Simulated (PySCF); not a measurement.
PySCF input for C2H7BFNS, SMILES CN(C)B(F)S, PBE/def2-TZVP. Coordinates come from a PBE0-D3(BJ)/def2-SVP optimisation. The structure was generated by enumeration, and PubChem lists no compound with its InChIKey, so it may never have been made. One conformer was computed; it need not be the lowest.

```python
import numpy as np
from pyscf import gto, scf, dft, lo
from pyscf.data import radii
from pyscf.prop.polarizability import rks as pol

mol = gto.M(
    atom='''
    B     0.30603356    0.13208333   -0.42830497
    F     1.20115130   -0.27632251   -1.34001944
    N    -0.12419546   -0.77802839    0.55109150
    C    -0.99468360   -0.46955057    1.65464081
    C     0.27459274   -2.16666794    0.48590867
    H    -2.00829670   -0.88958913    1.51694025
    H    -0.58902540   -0.88689178    2.59259317
    H    -1.08332801    0.61495425    1.79604786
    H     0.82255917   -2.46526305    1.39741330
    H    -0.60489658   -2.82892991    0.39255314
    H     0.92636670   -2.33394399   -0.37935501
    S    -0.21090722    1.87592198   -0.62849113
    H    -1.23947963    1.86490776    0.24042790
    ''',
    basis='def2-TZVP',
    charge=0,
    spin=0,
    max_memory=1600,
    verbose=4,
)
mf = dft.RKS(mol, xc='pbe').density_fit(auxbasis='def2-universal-jkfit')
mf.grids.level = 3
mf.conv_tol = 1e-10
mf.max_cycle = 100
mf.kernel()
mf.analyze()

# [left out here: the lines that compute and print the populations, bond orders, multipoles, ESP charges and polarizability]
```

It prints:

```
[...]
MO #201 energy= 4.31613801708692   occ= 0
MO #202 energy= 4.66323143716657   occ= 0
MO #203 energy= 4.7881700965171    occ= 0
MO #204 energy= 4.82431798387257   occ= 0
MO #205 energy= 4.82738396421603   occ= 0
MO #206 energy= 4.9510108684233    occ= 0
MO #207 energy= 5.05324117950912   occ= 0
MO #208 energy= 5.07884810624981   occ= 0
MO #209 energy= 5.10446398578617   occ= 0
MO #210 energy= 5.40355407439255   occ= 0
MO #211 energy= 5.4880183202455    occ= 0
MO #212 energy= 5.49986939099031   occ= 0
MO #213 energy= 5.53493178029411   occ= 0
MO #214 energy= 6.74581711828744   occ= 0
MO #215 energy= 6.74765048219388   occ= 0
MO #216 energy= 6.86170888286124   occ= 0
MO #217 energy= 6.89012672180319   occ= 0
MO #218 energy= 6.96744304308626   occ= 0
MO #219 energy= 7.08999827651363   occ= 0
MO #220 energy= 7.21740321209671   occ= 0
MO #221 energy= 8.21749863665259   occ= 0
MO #222 energy= 8.28973610060984   occ= 0
MO #223 energy= 8.60348167862566   occ= 0
MO #224 energy= 8.7170929828053    occ= 0
MO #225 energy= 8.73065560009888   occ= 0
MO #226 energy= 8.78546418415395   occ= 0
MO #227 energy= 8.90736205989364   occ= 0
MO #228 energy= 9.30753190043316   occ= 0
MO #229 energy= 15.0012587305322   occ= 0
MO #230 energy= 19.0561376354546   occ= 0
MO #231 energy= 22.1040707880574   occ= 0
MO #232 energy= 22.1539144169015   occ= 0
MO #233 energy= 32.2800137582476   occ= 0
MO #234 energy= 56.6920599143553   occ= 0
 ** Mulliken pop on meta-lowdin orthogonal AOs  **
 ** Mulliken pop  **
pop of  0 B 1s            1.99955
pop of  0 B 2s            0.70957
pop of  0 B 3s            0.00758
pop of  0 B 4s            0.00037
pop of  0 B 5s            0.00066
pop of  0 B 2px           0.60571
pop of  0 B 2py           0.74411
pop of  0 B 2pz           0.62591
pop of  0 B 3px           0.00832
pop of  0 B 3py           0.01042
pop of  0 B 3pz           0.01071
pop of  0 B 4px           0.00103
pop of  0 B 4py           0.00090
pop of  0 B 4pz           0.00127
pop of  0 B 3dxy          0.00373
pop of  0 B 3dyz          0.00280
pop of  0 B 3dz^2         0.00524
pop of  0 B 3dxz          0.00197
pop of  0 B 3dx2-y2       0.00340
pop of  0 B 4dxy          0.00033
pop of  0 B 4dyz          0.00054
pop of  0 B 4dz^2         0.00055
pop of  0 B 4dxz          0.00059
pop of  0 B 4dx2-y2       0.00066
pop of  0 B 4f-3          0.00066
pop of  0 B 4f-2          0.00067
pop of  0 B 4f-1          0.00054
pop of  0 B 4f+0          0.00028
pop of  0 B 4f+1          0.00058
pop of  0 B 4f+2          0.00058
pop of  0 B 4f+3          0.00069
pop of  1 F 1s            1.99995
pop of  1 F 2s            1.77596
pop of  1 F 3s            0.00298
pop of  1 F 4s            0.00066
pop of  1 F 5s            0.00001
pop of  1 F 2px           1.79710
pop of  1 F 2py           1.89189
pop of  1 F 2pz           1.81015
pop of  1 F 3px           0.00109
pop of  1 F 3py           0.00350
pop of  1 F 3pz           0.00140
pop of  1 F 4px           0.00016
pop of  1 F 4py           0.00012
pop of  1 F 4pz           0.00016
pop of  1 F 3dxy          0.00096
pop of  1 F 3dyz          0.00106
pop of  1 F 3dz^2         0.00116
pop of  1 F 3dxz          0.00289
pop of  1 F 3dx2-y2       0.00096
pop of  1 F 4dxy          0.00012
pop of  1 F 4dyz          0.00013
pop of  1 F 4dz^2         0.00012
pop of  1 F 4dxz          0.00047
pop of  1 F 4dx2-y2       0.00012
pop of  1 F 4f-3          0.00003
pop of  1 F 4f-2          0.00009
pop of  1 F 4f-1          0.00003
pop of  1 F 4f+0          0.00003
pop of  1 F 4f+1          0.00009
pop of  1 F 4f+2          0.00008
pop of  1 F 4f+3          0.00002
pop of  2 N 1s            1.99989
pop of  2 N 2s            1.19038
pop of  2 N 3s            0.00217
pop of  2 N 4s            0.00051
pop of  2 N 5s            0.00002
pop of  2 N 2px           1.42404
pop of  2 N 2py           1.19887
pop of  2 N 2pz           1.32222
pop of  2 N 3px           0.00549
pop of  2 N 3py           0.00185
pop of  2 N 3pz           0.00340
pop of  2 N 4px           0.00021
pop of  2 N 4py           0.00017
pop of  2 N 4pz           0.00023
pop of  2 N 3dxy          0.00045
pop of  2 N 3dyz          0.00068
pop of  2 N 3dz^2         0.00043
pop of  2 N 3dxz          0.00166
pop of  2 N 3dx2-y2       0.00098
pop of  2 N 4dxy          0.00011
pop of  2 N 4dyz          0.00018
pop of  2 N 4dz^2         0.00012
pop of  2 N 4dxz          0.00025
pop of  2 N 4dx2-y2       0.00021
pop of  2 N 4f-3          0.00015
pop of  2 N 4f-2          0.00032
pop of  2 N 4f-1          0.00032
pop of  2 N 4f+0          0.00012
pop of  2 N 4f+1          0.00034
pop of  2 N 4f+2          0.00036
pop of  2 N 4f+3          0.00023
pop of  3 C 1s            1.99985
pop of  3 C 2s            1.02576
pop of  3 C 3s            0.00241
pop of  3 C 4s            0.00082
pop of  3 C 5s            0.00004
pop of  3 C 2px           1.05764
pop of  3 C 2py           1.13764
pop of  3 C 2pz           0.99793
pop of  3 C 3px           0.00318
pop of  3 C 3py           0.00228
pop of  3 C 3pz           0.00368
pop of  3 C 4px           0.00044
pop of  3 C 4py           0.00026
pop of  3 C 4pz           0.00058
pop of  3 C 3dxy          0.00071
pop of  3 C 3dyz          0.00072
pop of  3 C 3dz^2         0.00208
pop of  3 C 3dxz          0.00163
pop of  3 C 3dx2-y2       0.00145
pop of  3 C 4dxy          0.00013
pop of  3 C 4dyz          0.00020
pop of  3 C 4dz^2         0.00017
pop of  3 C 4dxz          0.00005
pop of  3 C 4dx2-y2       0.00019
pop of  3 C 4f-3          0.00069
pop of  3 C 4f-2          0.00007
pop of  3 C 4f-1          0.00032
pop of  3 C 4f+0          0.00005
pop of  3 C 4f+1          0.00068
pop of  3 C 4f+2          0.00014
pop of  3 C 4f+3          0.00003
pop of  4 C 1s            1.99985
pop of  4 C 2s            1.02840
pop of  4 C 3s            0.00237
pop of  4 C 4s            0.00087
pop of  4 C 5s            0.00004
pop of  4 C 2px           1.12927
pop of  4 C 2py           0.91131
pop of  4 C 2pz           1.15505
pop of  4 C 3px           0.00254
pop of  4 C 3py           0.00456
pop of  4 C 3pz           0.00218
pop of  4 C 4px           0.00039
pop of  4 C 4py           0.00060
pop of  4 C 4pz           0.00032
pop of  4 C 3dxy          0.00192
pop of  4 C 3dyz          0.00089
pop of  4 C 3dz^2         0.00120
pop of  4 C 3dxz          0.00108
pop of  4 C 3dx2-y2       0.00150
pop of  4 C 4dxy          0.00017
pop of  4 C 4dyz          0.00020
pop of  4 C 4dz^2         0.00012
pop of  4 C 4dxz          0.00025
pop of  4 C 4dx2-y2       0.00007
pop of  4 C 4f-3          0.00046
pop of  4 C 4f-2          0.00008
pop of  4 C 4f-1          0.00014
pop of  4 C 4f+0          0.00002
pop of  4 C 4f+1          0.00103
pop of  4 C 4f+2          0.00004
pop of  4 C 4f+3          0.00020
pop of  5 H 1s            0.88325
pop of  5 H 2s            0.00389
pop of  5 H 3s            0.00267
pop of  5 H 2px           0.00056
pop of  5 H 2py           0.00018
pop of  5 H 2pz           0.00016
pop of  6 H 1s            0.87725
pop of  6 H 2s            0.00377
pop of  6 H 3s            0.00262
pop of  6 H 2px           0.00014
pop of  6 H 2py           0.00017
pop of  6 H 2pz           0.00051
pop of  7 H 1s            0.87204
pop of  7 H 2s            0.00393
pop of  7 H 3s            0.00243
pop of  7 H 2px           0.00008
pop of  7 H 2py           0.00059
pop of  7 H 2pz           0.00018
pop of  8 H 1s            0.88228
pop of  8 H 2s            0.00370
pop of  8 H 3s            0.00258
pop of  8 H 2px           0.00022
pop of  8 H 2py           0.00015
pop of  8 H 2pz           0.00047
pop of  9 H 1s            0.88285
pop of  9 H 2s            0.00374
pop of  9 H 3s            0.00259
pop of  9 H 2px           0.00048
pop of  9 H 2py           0.00032
pop of  9 H 2pz           0.00006
pop of  10 H 1s           0.85381
pop of  10 H 2s           0.00485
pop of  10 H 3s           0.00284
pop of  10 H 2px          0.00029
pop of  10 H 2py          0.00015
pop of  10 H 2pz          0.00042
pop of  11 S 1s           1.99999
pop of  11 S 2s           1.99960
pop of  11 S 3s           1.66751
pop of  11 S 4s           0.00408
pop of  11 S 5s           0.00021
pop of  11 S 2px          1.99983
pop of  11 S 2py          1.99984
pop of  11 S 2pz          1.99985
pop of  11 S 3px          1.38744
pop of  11 S 3py          1.42579
pop of  11 S 3pz          1.58660
pop of  11 S 4px          0.00794
pop of  11 S 4py          0.00407
pop of  11 S 4pz          0.00402
pop of  11 S 5px          0.00045
pop of  11 S 5py          0.00046
pop of  11 S 5pz          0.00027
pop of  11 S 6px          0.00017
pop of  11 S 6py          0.00009
pop of  11 S 6pz          0.00016
pop of  11 S 3dxy         0.00299
pop of  11 S 3dyz         0.00344
pop of  11 S 3dz^2        0.00402
pop of  11 S 3dxz         0.00818
pop of  11 S 3dx2-y2      0.00640
pop of  11 S 4dxy         0.00021
pop of  11 S 4dyz         0.00041
pop of  11 S 4dz^2        0.00016
pop of  11 S 4dxz         0.00036
pop of  11 S 4dx2-y2      0.00053
pop of  11 S 4f-3         0.00019
pop of  11 S 4f-2         0.00015
pop of  11 S 4f-1         0.00017
pop of  11 S 4f+0         0.00020
pop of  11 S 4f+1         0.00044
pop of  11 S 4f+2         0.00021
pop of  11 S 4f+3         0.00036
pop of  12 H 1s           0.88507
pop of  12 H 2s           0.00651
pop of  12 H 3s           0.00127
pop of  12 H 2px          0.00272
pop of  12 H 2py          0.00056
pop of  12 H 2pz          0.00212
 [note: PySCF takes these on meta-Lowdin orbitals]
 ** Mulliken atomic charges  **
charge of    0B =      0.25010
charge of    1F =     -0.29347
charge of    2N =     -0.15635
charge of    3C =     -0.24185
charge of    4C =     -0.24715
charge of    5H =      0.10930
charge of    6H =      0.11554
charge of    7H =      0.12074
charge of    8H =      0.11060
charge of    9H =      0.10996
charge of   10H =      0.13765
charge of   11S =     -0.11681
charge of   12H =      0.10175
Dipole moment(X, Y, Z, Debye): -1.41150, -1.55491,  2.26332
Mulliken charges [ 0.2024 -0.2263  0.0082 -0.299  -0.3106  0.1276  0.1215  0.1024  0.1213
  0.1189  0.1504 -0.2549  0.1379] spin [0. 0. 0. 0. 0. 0. 0. 0. 0. 0. 0. 0. 0.]
lowdin charges [-1.1868  0.322   0.2016 -0.295  -0.2817  0.1178  0.1213  0.1206  0.1177
  0.1181  0.1364  0.4432  0.0649] spin [0. 0. 0. 0. 0. 0. 0. 0. 0. 0. 0. 0. 0.]
meta_lowdin charges [ 0.2501 -0.2935 -0.1564 -0.2419 -0.2471  0.1093  0.1155  0.1207  0.1106
  0.11    0.1377 -0.1168  0.1018] spin [0. 0. 0. 0. 0. 0. 0. 0. 0. 0. 0. 0. 0.]
IAO charges [ 0.3169 -0.3176 -0.2373 -0.3094 -0.317   0.1373  0.1441  0.1477  0.1387
  0.1381  0.1668 -0.1031  0.0949] spin [0. 0. 0. 0. 0. 0. 0. 0. 0. 0. 0. 0. 0.]
bond order B1-F2: Mayer 1.154, Wiberg (Lowdin) 2.021
bond order B1-N3: Mayer 1.359, Wiberg (Lowdin) 1.596
bond order F2-N3: Mayer -0.002, Wiberg (Lowdin) 0.102
bond order B1-C4: Mayer 0.037, Wiberg (Lowdin) 0.234
bond order N3-C4: Mayer 0.959, Wiberg (Lowdin) 1.266
bond order B1-C5: Mayer 0.031, Wiberg (Lowdin) 0.248
bond order N3-C5: Mayer 0.937, Wiberg (Lowdin) 1.241
bond order C4-C5: Mayer 0.010, Wiberg (Lowdin) 0.178
bond order C4-H6: Mayer 0.957, Wiberg (Lowdin) 0.914
bond order C4-H7: Mayer 0.957, Wiberg (Lowdin) 0.905
bond order C4-H8: Mayer 0.963, Wiberg (Lowdin) 0.896
bond order C5-H9: Mayer 0.959, Wiberg (Lowdin) 0.911
bond order C5-H10: Mayer 0.956, Wiberg (Lowdin) 0.911
bond order C5-H11: Mayer 0.964, Wiberg (Lowdin) 0.893
bond order B1-S12: Mayer 1.242, Wiberg (Lowdin) 1.851
bond order N3-S12: Mayer 0.005, Wiberg (Lowdin) 0.121
bond order B1-H13: Mayer 0.009, Wiberg (Lowdin) 0.117
bond order S12-H13: Mayer 0.938, Wiberg (Lowdin) 0.968
dipole / D [-1.4115 -1.5549  2.2633] traceless quadrupole (Buckingham) / D A [[ 0.3384 -1.9595 -0.9468]
 [-1.9595  0.7968  0.9026]
 [-0.9468  0.9026 -1.1351]]
ESP charges [ 0.0708 -0.1222  0.1874 -0.5557 -0.3518  0.1617  0.1685  0.1642  0.1174
  0.1194  0.1222 -0.2487  0.1669]
Isotropic polarizability 68.9020764556
Polarizability anisotropy 20.8968281077
 [note: PySCF forms this from the diagonal of the tensor only; the off-diagonal elements are not zero in this frame, so the full anisotropy is larger]
```

Self-consistency was reached.
